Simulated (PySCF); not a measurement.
Ionisation energy along the 12-electron series

Calculated with PySCF 2.14 and a two-component X2C-1e Hamiltonian (Gaussian nucleus, no Breit or QED terms), each ion in its own even-tempered basis scaled to its charge; GMP2 freezes 1s2 and drops the highest virtual spinors. Values in eV. NIST values: (m) measured, (s) semi-empirical, (t) theoretical.

```
  ion  configuration  GHF (spin-free)  GMP2 (spin-free)  GHF (screened spin-orbit)  GMP2 (screened spin-orbit)            NIST
Po⁷²⁺       [Ne] 3s2           9561.0            9564.2                     9559.6                      9563.5   9550 ± 70 (t)
Rn⁷⁴⁺       [Ne] 3s2          10136.0           10139.2                    10134.3                     10138.3  10120 ± 90 (t)
```

Fill in the row of At⁷³⁺.

configuration: [Ne] 3s2; GHF (spin-free): 9845.7; GMP2 (spin-free): 9848.9; GHF (screened spin-orbit): 9844.2; GMP2 (screened spin-orbit): 9848.1; NIST: 9830 ± 90 (t).
